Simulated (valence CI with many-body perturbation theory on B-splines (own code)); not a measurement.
**E1 line list for Lr XXXVIII**

Level of theory: configuration interaction combined with many-body perturbation theory (CI+MBPT): six valence electrons over a frozen Dirac-Fock core [Kr] 4d10 4f14, a basis of 9 s, 9 p, 8 d, 6 f, 3 g, 1 h functions for each j, with the one-electron correlation potential Σ1 (screened to all orders), the two-electron term Σ2, the three-electron term Σ3, Breit, model QED; selected single and double excitations, second order for the rest, scaled by the run's own slope (own B-spline code, finite nucleus).

The last digits are not significant, and no measured levels were compared; by estimate large intervals hold to a few tenths of a per cent, small ones and those within an open d or f shell to about a per cent. Among the levels kept, up to 340 cm⁻¹ of a level comes from second order outside the variational space, and about a tenth of that is noise between levels of different J, which matters for small intervals. The list stops below the first excitations out of the core.

Lines 1 to 26 of 26 in falling wavelength, among levels below 2202900 cm⁻¹, chosen from the strongest by gf and those to the six lowest levels. Wavelengths and rates use the calculated energies. Electric multipoles are in the length gauge, E1 and E2 with the static RPA response of the core. Weak lines are less certain than strong ones. Lines between different terms over intervals too small for the method are left out, as are lines whose strength nearly cancels. The highest levels of a list are the least certain.

Levels are named by their leading jj configuration (3d3/2^4 stands for four electrons in 3d with j = 3/2), which in mixed levels can hold well under half, so a name can repeat and another be missing.

```tsv
λ vac (nm)	Upper	Lower	A (s⁻¹)	S (a.u.)
205.1	(5s^2 5p1/2 5p3/2^3) J=1	(5s^2 5p1/2^2 5p3/2 5d3/2) J=1	1.13e+03	1.44e-05
184.3	(5s^2 5p1/2 5p3/2^3) J=1	(5s^2 5p1/2^2 5p3/2 5d3/2) J=0	5.00e+03	4.63e-05
142.0	(5s^2 5p1/2 5p3/2^3) J=1	(5s^2 5p1/2^2 5p3/2 5d3/2) J=2	8.88e+03	3.77e-05
139.0	(5s^2 5p1/2 5p3/2^3) J=2	(5s^2 5p1/2^2 5p3/2 5d3/2) J=3	8.70e+03	5.76e-05
134.3	(5s^2 5p1/2 5p3/2^3) J=2	(5s^2 5p1/2^2 5p3/2 5d3/2) J=1	6.54e+04	3.91e-04
104.0	(5s^2 5p1/2 5p3/2^3) J=2	(5s^2 5p1/2^2 5p3/2 5d3/2) J=2	2.94e+04	8.18e-05
68.60	(5s^2 5p1/2^2 5p3/2 5d5/2) J=2	(5s^2 5p1/2 5p3/2^3) J=2	6.34e+05	5.05e-04
58.32	(5s^2 5p1/2^2 5p3/2 5d5/2) J=2	(5s^2 5p1/2 5p3/2^3) J=1	6.04e+05	2.96e-04
48.08	(5s^2 5p1/2^2 5p3/2 5d5/2) J=3	(5s^2 5p1/2 5p3/2^3) J=2	2.54e+04	9.76e-06
43.46	(5s^2 5p1/2^2 5p3/2 5d5/2) J=1	(5s^2 5p1/2 5p3/2^3) J=2	1.65e+06	2.01e-04
39.09	(5s^2 5p1/2^2 5p3/2 5d5/2) J=1	(5s^2 5p1/2 5p3/2^3) J=1	2.74e+03	2.42e-07
13.68	(5s 5p1/2^2 5p3/2^3) J=2	(5s^2 5p1/2 5p3/2^3) J=2	1.32e+10	8.34e-02
13.21	(5s 5p1/2^2 5p3/2^3) J=2	(5s^2 5p1/2 5p3/2^3) J=1	1.63e+10	9.28e-02
12.41	(5s 5p1/2^2 5p3/2^3) J=1	(5s^2 5p1/2 5p3/2^3) J=2	4.15e+10	1.18e-01
12.03	(5s 5p1/2^2 5p3/2^3) J=1	(5s^2 5p1/2 5p3/2^3) J=1	8.26e+09	2.13e-02
9.255	(5s^2 5p1/2^2 5p3/2 5d3/2) J=1	(5s^2 5p1/2^2 5p3/2^2) J=0	1.36e+10	1.60e-02
8.983	(5s^2 5p1/2^2 5p3/2 5d3/2) J=2	(5s^2 5p1/2^2 5p3/2^2) J=2	2.22e+10	3.96e-02
8.811	(5s^2 5p1/2^2 5p3/2 5d3/2) J=1	(5s^2 5p1/2^2 5p3/2^2) J=2	4.18e+10	4.23e-02
8.792	(5s^2 5p1/2^2 5p3/2 5d3/2) J=3	(5s^2 5p1/2^2 5p3/2^2) J=2	2.80e+09	6.58e-03
7.379	(5s^2 5p1/2^2 5p3/2 5d5/2) J=2	(5s^2 5p1/2^2 5p3/2^2) J=2	2.82e+11	2.80e-01
7.220	(5s^2 5p1/2^2 5p3/2 5d5/2) J=1	(5s^2 5p1/2^2 5p3/2^2) J=0	4.80e+11	2.67e-01
7.056	(5s^2 5p1/2^2 5p3/2 5d5/2) J=3	(5s^2 5p1/2^2 5p3/2^2) J=2	8.97e+11	1.09e+00
6.947	(5s^2 5p1/2^2 5p3/2 5d5/2) J=1	(5s^2 5p1/2^2 5p3/2^2) J=2	6.37e+10	3.16e-02
5.153	(5s 5p1/2^2 5p3/2^3) J=2	(5s^2 5p1/2^2 5p3/2^2) J=2	8.49e+11	2.87e-01
5.100	(5s 5p1/2^2 5p3/2^3) J=1	(5s^2 5p1/2^2 5p3/2^2) J=0	5.52e+11	1.08e-01
4.963	(5s 5p1/2^2 5p3/2^3) J=1	(5s^2 5p1/2^2 5p3/2^2) J=2	1.13e+12	2.04e-01
```

Cost: the run behind this needed 8.7 min on one thread of Intel Xeon at 2.3 GHz. The host was shared with other jobs.
